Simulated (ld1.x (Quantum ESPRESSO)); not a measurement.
**PBE TM dataset for nickel, scalar-relativistic all-electron reference.**

Input for ld1.x (Quantum ESPRESSO) 7.5:

```
&input
   title='Ni', zed=28., rel=1, dft='PBE', iswitch=3,
   config='[Ar] 3d8 4s2 4p0',
   nld=3, rlderiv=2.40, eminld=-7.0, emaxld=5.0, deld=0.02
 /
 &inputp
   pseudotype=2, tm=.true., lloc=0,
   nlcc=.true.,
   file_pseudopw='Ni.UPF', file_wfcaegen='ae.wfc', file_wfcncgen='nc.wfc', file_beta='beta', file_chi='chi'
 /
3
3P  2  1   6.00   0.00  1.25  1.25  0.0
3D  3  2   8.00   0.00  1.50  1.50  0.0
4S  1  0   2.00   0.00  2.20  2.20  0.0
 &test
   configts(1)='3p6 3d8 4s2 4p0'
 /
```

Command:

```bash
ld1.x < Ni.in > Ni.out
```

Output (shortened: banner, matrices, multipoles, cross overlaps and the repeated all-electron block are left out):

```
Program LD1 v.7.5
     --------------------------- All-electron run ----------------------------

     Ni
     scalar relativistic calculation

     atomic number is 28.00
     dft =PBE   lsd =0 sic =0 latt =0  beta=0.20 tr2=1.0E-14
     Exchange-correlation= PBE
                           (   1   4   3   4   0   0   0)
     mesh =1195 r(mesh) =  98.77016 a.u. xmin = -7.00 dx = 0.01250
     1 Ry =  13.60569312 eV, c = 137.03599908

     n l     nl                  e(Ry)          e(Ha)          e(eV)
     1 0     1S 1( 2.00)      -603.5861      -301.7930     -8212.2067
     2 0     2S 1( 2.00)       -72.1633       -36.0817      -981.8319
     2 1     2P 1( 6.00)       -62.0831       -31.0415      -844.6830
     3 0     3S 1( 2.00)        -8.1627        -4.0813      -111.0590
     3 1     3P 1( 6.00)        -5.2469        -2.6235       -71.3877
     3 2     3D 1( 8.00)        -0.6522        -0.3261        -8.8739
     4 0     4S 1( 2.00)        -0.4147        -0.2074        -5.6426
     4 1     4P 1( 0.00)        -0.0900        -0.0450        -1.2251

     final scf error:  5.7E-15 reached in  36 iterations

     Etot =   -3041.077413 Ry,   -1520.538706 Ha,  -41375.966038 eV

     Ekin =    3083.311555 Ry,    1541.655777 Ha,   41950.590818 eV
     Encl =   -7298.922555 Ry,   -3649.461277 Ha,  -99306.900411 eV
     Eh   =    1300.991314 Ry,     650.495657 Ha,   17700.888570 eV
     Exc  =    -126.457726 Ry,     -63.228863 Ha,   -1720.545015 eV

     normalization and overlap integrals

     s(1S/1S) =  1.000000  <r> =   0.0541  <r2> =    0.0039  r(max) =   0.0353
     s(2S/2S) =  1.000000  <r> =   0.2449  <r2> =    0.0708  r(max) =   0.2055
     s(2P/2P) =  1.000000  <r> =   0.2153  <r2> =    0.0569  r(max) =   0.1641
     s(3S/3S) =  1.000000  <r> =   0.7400  <r2> =    0.6327  r(max) =   0.6410
     s(3P/3P) =  1.000000  <r> =   0.7785  <r2> =    0.7159  r(max) =   0.6491
     s(3D/3D) =  1.000000  <r> =   1.0109  <r2> =    1.3884  r(max) =   0.6331
     s(4S/4S) =  1.000000  <r> =   2.8073  <r2> =    9.2343  r(max) =   2.2374
     s(4P/4P) =  1.000000  <r> =   4.3854  <r2> =   23.4935  r(max) =   3.1750

     ------------------------ End of All-electron run ------------------------

     --------------------- Generating NC pseudopotential ---------------------

      Generating local pot.: lloc=0, matching radius rcloc =   2.2000

      Computing core charge for nlcc:

       r > 0.35 : true rho core
       r < 0.35 : rho core = a sin(br)/r    a=  59.50  b=   7.35

      Integrated core pseudo-charge :   5.76

      Wfc   3P  rcut= 1.243  Using Troullier-Martins method

      Wfc   3D  rcut= 1.519  Using Troullier-Martins method

     ------------------- End of pseudopotential generation -------------------

     Computing logarithmic derivative in   2.39663
     Computing logarithmic derivative in   2.39663
     Computing the partial wave expansion
       no projector for channel:   0
     R is outside the sphere for l=    1 j= 0.00
     R is outside the sphere for l=    2 j= 0.00

     ---------------------- Testing the pseudopotential ----------------------

     Ni
     scalar relativistic calculation

     atomic number is 28.00   valence charge is 16.00
     dft =PBE   lsd =0 sic =0 latt =0  beta=0.20 tr2=1.0E-14
     mesh =1195 r(mesh) =  98.77016 xmin = -7.00 dx = 0.01250

     n l     nl             e AE (Ry)        e PS (Ry)    De AE-PS (Ry)
     2 1     3P   1( 6.00)       -5.24690       -5.24691        0.00001
     3 2     3D   1( 8.00)       -0.65222       -0.65222        0.00000
     1 0     4S   1( 2.00)       -0.41473       -0.41473        0.00000
     3 1     4P   1( 0.00)       -0.09004       -0.05552       -0.03453  !

     eps = 6.1E-15  iter = 15

     Etot =   -3041.077413 Ry,   -1520.538706 Ha,  -41375.966038 eV
     Etotps =  -267.243746 Ry,    -133.621873 Ha,   -3636.036391 eV

     Ekin =     161.627696 Ry,      80.813848 Ha,    2199.056837 eV
     Encl =    -377.205756 Ry,    -188.602878 Ha,   -5132.145758 eV
     Ehrt =     218.528122 Ry,     109.264061 Ha,    2973.226563 eV
     Ecxc =     -48.862142 Ry,     -24.431071 Ha,    -664.803303 eV
     (Ecc =     -17.600066 Ry,      -8.800033 Ha,    -239.461093 eV)
     Epseu=    -221.331666 Ry,    -110.665833 Ha,   -3011.370729 eV

     ---------------------- End of pseudopotential test ----------------------
```

Generation and configuration tests took about 3.1 s on one core of a shared server CPU.
